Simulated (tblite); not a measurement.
All values are computed: GFN2-xTB (tblite) harmonic vibrations without scaling, gas phase. This tight-binding method is rough: wavenumbers can miss measured ones by several per cent, in bad cases by 10 to 20. Modes of hydrogen on phosphorus can be 10 to 20 % off. One conformer each. Thermal functions are those of the rigid rotor and harmonic oscillator, without mixing of conformers.

Question: Order these by their zero-point energy, highest first (kcal/mol).
A. `C=Cc1ncc[n-]1`
B. `C#Cc1cccc2cccc-2c1`
C. `CCn1n[n+](C)c(C)c1F`
D. `CO/C=P/C(C)(C)C`
E. `C=C[P@](C)(=O)CCC`
F. `C[P@@H](=O)C1CCCC1`

Answer: F (112.6), D (111.2), E (110.3), C (107.6), B (94.0), A (55.1).

```json
{"SMILES": "C[P@@H](=O)C1CCCC1", "atoms": "21", "mass (u)": "132.07", "symmetry number": "1", "modes under 300 cm⁻¹": "7", "ZPE (kcal/mol)": "112.6", "S translation (cal/(mol K))": "38.6", "S rotation": "27.5", "S vibration": "16.0", "S": "82.1", "Cp": "25.8"}
{"SMILES": "CO/C=P/C(C)(C)C", "atoms": "21", "mass (u)": "132.07", "symmetry number": "1", "modes under 300 cm⁻¹": "10", "ZPE (kcal/mol)": "111.2", "S translation (cal/(mol K))": "38.6", "S rotation": "28.1", "S vibration": "22.7", "S": "89.4", "Cp": "32.4"}
{"SMILES": "C=C[P@](C)(=O)CCC", "atoms": "21", "mass (u)": "132.07", "symmetry number": "1", "modes under 300 cm⁻¹": "10", "ZPE (kcal/mol)": "110.3", "S translation (cal/(mol K))": "38.6", "S rotation": "28.1", "S vibration": "23.1", "S": "89.8", "Cp": "31.8"}
{"SMILES": "CCn1n[n+](C)c(C)c1F", "atoms": "21", "mass (u)": "144.09", "symmetry number": "1", "modes under 300 cm⁻¹": "10", "ZPE (kcal/mol)": "107.6", "S translation (cal/(mol K))": "38.8", "S rotation": "28.4", "S vibration": "21.5", "S": "88.7", "Cp": "31.0"}
{"SMILES": "C#Cc1cccc2cccc-2c1", "atoms": "20", "mass (u)": "152.06", "symmetry number": "1", "modes under 300 cm⁻¹": "6", "ZPE (kcal/mol)": "94.0", "S translation (cal/(mol K))": "39.0", "S rotation": "29.3", "S vibration": "14.3", "S": "82.5", "Cp": "28.3"}
{"SMILES": "C=Cc1ncc[n-]1", "atoms": "12", "mass (u)": "93.05", "symmetry number": "1", "modes under 300 cm⁻¹": "3", "ZPE (kcal/mol)": "55.1", "S translation (cal/(mol K))": "37.5", "S rotation": "25.5", "S vibration": "5.8", "S": "68.9", "Cp": "16.7"}
```

Entropies and Cp are for 200 K and 1 bar.

Run times: 4 of the runs behind this (GFN2-xTB harmonic vibrations; inputs of 12 to 21 atoms) needed 0.27 to 0.95 s of wall time each, on one thread of AMD EPYC 9B45 or Arm Neoverse V1. The hosts were shared with other jobs, which can slow a run.
